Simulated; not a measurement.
H₉PSi₃ (`[SiH3]P([SiH3])[SiH3]`). Charge 0, multiplicity 1.

| atom | x (Å) | y (Å) | z (Å) |
| --- | --- | --- | --- |
| Si1 | 1.070 | -1.166 | 1.104 |
| P2 | 0.976 | 0.740 | -0.079 |
| Si3 | 0.067 | -0.168 | -1.921 |
| Si4 | -0.955 | 1.472 | 0.803 |
| H5 | 1.397 | -0.826 | 2.513 |
| H6 | -0.207 | -1.930 | 1.075 |
| H7 | 2.152 | -2.014 | 0.539 |
| H8 | -1.111 | -1.027 | -1.623 |
| H9 | -0.355 | 0.934 | -2.825 |
| H10 | 1.105 | -0.989 | -2.598 |
| H11 | -1.426 | 2.631 | 0.000 |
| H12 | -2.018 | 0.430 | 0.816 |
| H13 | -0.695 | 1.913 | 2.197 |

What are the harmonic wavenumbers in cm⁻¹ at PBE0-D4/def2-TZVP (finite differences of forces, unscaled)? (An estimate is asked.)

The program gave: 50i, 96, 97, 121, 121, 128, 420, 463, 463, 518, 558, 558, 624, 628, 628, 877, 877, 928, 931, 931, 937, 941, 943, 943, 2206, 2206, 2214, 2224, 2224, 2229, 2230, 2233, 2233.

Is this a minimum?

No: 1 imaginary mode, so it is a saddle point.

Wall-clock times of runs on this molecule (13 atoms): PBE0-D4/def2-TZVP relaxation, 36 s; PBE0-D4/def2-TZVP vibrational analysis, 11 min. They ran on 2 threads (processor not recorded). The program was a development build.
